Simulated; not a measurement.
```yaml
crystal:
  periodic: [false, false, false]
  atoms:
    - {symbol: Sn, position_ang: [-0.152642, 1.121945, -1.783238]}
    - {symbol: Sn, position_ang: [-2.166079, -0.667678, 0.083229]}
    - {symbol: Sn, position_ang: [0.858098, -1.930491, 0.002451]}
    - {symbol: Sn, position_ang: [0.280786, 1.037555, 1.613389]}
    - {symbol: O, position_ang: [-1.291669, 1.290057, 0.057733]}
    - {symbol: O, position_ang: [-0.473814, -0.965065, -1.381672]}
    - {symbol: O, position_ang: [1.941112, -0.048582, 0.357395]}
    - {symbol: O, position_ang: [1.527707, 1.189866, -0.363053]}
    - {symbol: O, position_ang: [-0.523497, -1.027596, 1.413767]}
basis:
  gaussian: {orbitals: def2-TZVP}
magnetization: {spin_polarized: true, initial_magnetization: 2}
hamiltonian: {xc: pbe0, dispersion: d4}
scf: {omitted_lower_state_checks: [starts]}
output: {orbitals: {seedname: orbitals}}
```

```sh
$ dft run in.yaml --threads 4 --pin off --events-out ev --progress --plain --max-ram 4787MiB
```

Q: Does this run fit into the memory that it is given?

A: No. It has 355 basis functions, and the program plans for 6 GiB where 5 GiB are given.

Timing: the PBE0-D4/def2-TZVP single point behind this (9 atoms in its input) lasted 6 s of wall time on 4 threads of AMD EPYC 7B13. The host was shared with other jobs. The program was a development build.
